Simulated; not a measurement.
Calculation: the program with CAM-B3LYP-D3(BJ)/def2-TZVP. No frequencies were computed at this level.

Input:
```yaml
crystal:
  periodic: [false, false, false]
  atoms:
    - { symbol: C, position_ang: [1.557309, -0.378843, -0.203422] }
    - { symbol: C, position_ang: [0.550868, 0.635949, -0.633592] }
    - { symbol: C, position_ang: [-0.720589, 0.674999, -0.270375] }
    - { symbol: C, position_ang: [-1.390632, -0.302088, 0.646907] }
    - { symbol: F, position_ang: [-2.711139, 0.035108, 0.819605] }
    - { symbol: H, position_ang: [1.122713, -1.131274, 0.447935] }
    - { symbol: H, position_ang: [1.982946, -0.872242, -1.077002] }
    - { symbol: H, position_ang: [2.37495, 0.112929, 0.323832] }
    - { symbol: H, position_ang: [0.92783, 1.397357, -1.302958] }
    - { symbol: H, position_ang: [-1.37499, 1.452779, -0.635814] }
    - { symbol: H, position_ang: [-0.93778, -0.30391, 1.646528] }
    - { symbol: H, position_ang: [-1.381485, -1.320763, 0.238354] }
basis:
  gaussian: { orbitals: def2-tzvp }
hamiltonian:
  xc: cam_b3lyp
  dispersion: d3bj
relax:
  max_steps: 150
```

Output:

```
Functional definition: CAM-B3LYP
1184 factors; their error is unknown
382 factors; integrals over basis functions are off by at most 9.8e-7 eV
mean field evaluation 1: about -6972.1669 eV, gradient 5.2e1 eV
mean field evaluation 2: about -6973.8397 eV, gradient 4.4e1 eV
mean field evaluation 4: about -6978.0721 eV, gradient 2.5e0 eV
mean field evaluation 8: about -6978.0640 eV, gradient 6.7e-2 eV
mean field evaluation 16: about -6978.0640 eV, gradient 1.7e-5 eV
mean field -6978.06401709 eV, -256.4391227263 hartree, gradient 1.7e-5 eV, S^2 0.000000; 0 other end points of the search recorded, 0 dependent functions left out
reference -6978.06414201 eV, -256.4391273169 hartree; 20, 20 occupied and 177, 177 virtual orbitals, 1184 factors
relax step   1: F+E_penalty+E_count = -6978.21980411 eV  Δ(F+E_penalty+E_count) = +0.000e0 eV  max|allowed force component| = 5.271e-1 eV/Å  Δτ_max = 0.0000 Å  (29 SCF iters, accepted)
these checks for a lower state are left out or cut short: starts, cluster_reference, orbital_swaps, neighbouring_geometries, increment
1184 factors; their error is unknown
382 factors; integrals over basis functions are off by at most 1.0e-6 eV
mean field -6978.07495955 eV, -256.4395248545 hartree, gradient 1.8e-5 eV, S^2 0.000000; 0 other end points of the search recorded, 0 dependent functions left out
reference -6978.07508457 eV, -256.4395294487 hartree; 20, 20 occupied and 177, 177 virtual orbitals, 1184 factors
relax step   2: F+E_penalty+E_count = -6978.23074543 eV  Δ(F+E_penalty+E_count) = -1.094e-2 eV  max|allowed force component| = 2.256e-1 eV/Å  Δτ_max = 0.0172 Å  (33 SCF iters, accepted)
these checks for a lower state are left out or cut short: starts, cluster_reference, orbital_swaps, neighbouring_geometries, increment
1184 factors; their error is unknown
382 factors; integrals over basis functions are off by at most 1.0e-6 eV
mean field -6978.07628030 eV, -256.4395733910 hartree, gradient 1.8e-5 eV, S^2 0.000000; 0 other end points of the search recorded, 0 dependent functions left out
reference -6978.07640530 eV, -256.4395779848 hartree; 20, 20 occupied and 177, 177 virtual orbitals, 1184 factors
relax step   3: F+E_penalty+E_count = -6978.23201045 eV  Δ(F+E_penalty+E_count) = -1.265e-3 eV  max|allowed force component| = 6.246e-2 eV/Å  Δτ_max = 0.0085 Å  (33 SCF iters, accepted)
these checks for a lower state are left out or cut short: starts, cluster_reference, orbital_swaps, neighbouring_geometries, increment
1184 factors; their error is unknown
382 factors; integrals over basis functions are off by at most 1.0e-6 eV
mean field evaluation 32: about -6978.0951 eV, gradient 6.3e-1 eV
mean field -6978.07640333 eV, -256.4395779122 hartree, gradient 1.8e-5 eV, S^2 0.000000; 0 other end points of the search recorded, 0 dependent functions left out
reference -6978.07652830 eV, -256.4395825049 hartree; 20, 20 occupied and 177, 177 virtual orbitals, 1184 factors
relax step   4: F+E_penalty+E_count = -6978.23210860 eV  Δ(F+E_penalty+E_count) = -9.815e-5 eV  max|allowed force component| = 1.199e-2 eV/Å  Δτ_max = 0.0045 Å  (34 SCF iters, accepted)
these checks for a lower state are left out or cut short: starts, cluster_reference, orbital_swaps, neighbouring_geometries, increment
1184 factors; their error is unknown
382 factors; integrals over basis functions are off by at most 1.0e-6 eV
mean field -6978.07643821 eV, -256.4395791943 hartree, gradient 1.8e-5 eV, S^2 0.000000; 0 other end points of the search recorded, 0 dependent functions left out
reference -6978.07656318 eV, -256.4395837865 hartree; 20, 20 occupied and 177, 177 virtual orbitals, 1184 factors
relax step   5: F+E_penalty+E_count = -6978.23213091 eV  Δ(F+E_penalty+E_count) = -2.231e-5 eV  max|allowed force component| = 1.366e-2 eV/Å  Δτ_max = 0.0031 Å  (33 SCF iters, accepted)
these checks for a lower state are left out or cut short: starts, cluster_reference, orbital_swaps, neighbouring_geometries, increment
1184 factors; their error is unknown
382 factors; integrals over basis functions are off by at most 1.0e-6 eV
mean field -6978.07645882 eV, -256.4395799514 hartree, gradient 1.8e-5 eV, S^2 0.000000; 0 other end points of the search recorded, 0 dependent functions left out
reference -6978.07658379 eV, -256.4395845440 hartree; 20, 20 occupied and 177, 177 virtual orbitals, 1184 factors
relax step   6: F+E_penalty+E_count = -6978.23214556 eV  Δ(F+E_penalty+E_count) = -1.465e-5 eV  max|allowed force component| = 4.782e-3 eV/Å  Δτ_max = 0.0052 Å  (33 SCF iters, accepted)
1184 factors; their error is unknown
382 factors; integrals over basis functions are off by at most 1.0e-6 eV
mean field evaluation 64: about -6978.0953 eV, gradient 4.3e-1 eV
mean field -6978.07645882 eV, -256.4395799514 hartree, gradient 1.8e-5 eV, S^2 0.000000; 1 other end points of the search recorded, 0 dependent functions left out
reference -6978.07658379 eV, -256.4395845440 hartree; 20, 20 occupied and 177, 177 virtual orbitals, 1184 factors
Total energy: -6978.23227053 eV, -256.4453059261 hartree
Atom 0 at     1.557009    -0.374869    -0.203828 Å, force     0.000857    -0.000168     0.002784 eV/Å
Atom 1 at     0.548136     0.640562    -0.632761 Å, force     0.001731    -0.000122    -0.001571 eV/Å
Atom 2 at    -0.722537     0.672940    -0.268106 Å, force    -0.000308     0.001170     0.003004 eV/Å
Atom 3 at    -1.389826    -0.305034     0.645587 Å, force    -0.004782    -0.000581    -0.001396 eV/Å
Atom 4 at    -2.721976     0.050783     0.810121 Å, force     0.000640    -0.001903    -0.000385 eV/Å
Atom 5 at     1.136605    -1.129533     0.459603 Å, force     0.000116    -0.000130    -0.001642 eV/Å
Atom 6 at     1.981599    -0.888665    -1.069035 Å, force    -0.001557    -0.000618     0.001395 eV/Å
Atom 7 at     2.389514     0.102395     0.317856 Å, force     0.000598     0.000965    -0.001595 eV/Å
Atom 8 at     0.905759     1.414064    -1.303467 Å, force    -0.000190     0.000602     0.000320 eV/Å
Atom 9 at    -1.375930     1.455000    -0.636442 Å, force     0.001090     0.000223    -0.000994 eV/Å
Atom 10 at    -0.934248    -0.317431     1.638394 Å, force     0.003267     0.000885    -0.000493 eV/Å
Atom 11 at    -1.374103    -1.320211     0.242076 Å, force    -0.001464    -0.000322     0.000574 eV/Å
Dipole moment:     0.446234    -0.108744    -0.061549 e Å
```

Cost: about 80 core-seconds (a rough figure).
